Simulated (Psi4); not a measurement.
HS₂ (SMILES [S]S), doublet, geometry from GFN2-xTB. Base run: SVWN/aug-cc-pVDZ run with Psi4.

The Psi4 input:
```
memory 2 GB

molecule {
0 2
S     0.91067831   -0.45184823   -0.02081956
S    -0.80573747    0.48637639    0.01910795
H    -1.67905351   -0.55245053    0.02738580
}

set {
  basis aug-cc-pvdz
  reference uks
}

energy('svwn')
print_variables()
```

The base run was repeated with changes; each row names its change, and settings that it needs were set with it.

```tsv
change	ΔE vs base (mEh)	basis functions	orbitals kept	dipole (D)	SCF cycles
base	0.000	63	63	1.67	9
s_tolerance = 1e-3 (with s_orthogonalization canonical)	0.000	63	63	1.67	9
s_orthogonalization = partialcholesky	0.000	63	63	1.67	9
puream = off	-6.057	67	67	1.68	9
s_tolerance = 1e-2 (with s_orthogonalization canonical)	8.151	63	60	1.69	9
s_tolerance = 1e-5 (with s_orthogonalization canonical)	0.000	63	63	1.67	9
s_orthogonalization = symmetric	0.000	63	63	1.67	9
s_tolerance = 1e-4 (with s_orthogonalization canonical)	0.000	63	63	1.67	9
s_tolerance = 1e-6 (with s_orthogonalization canonical)	0.000	63	63	1.67	9
```

Open shells are given as the SCF converged; they aren't shown to be the lowest states, and a large step between rows can be another state.
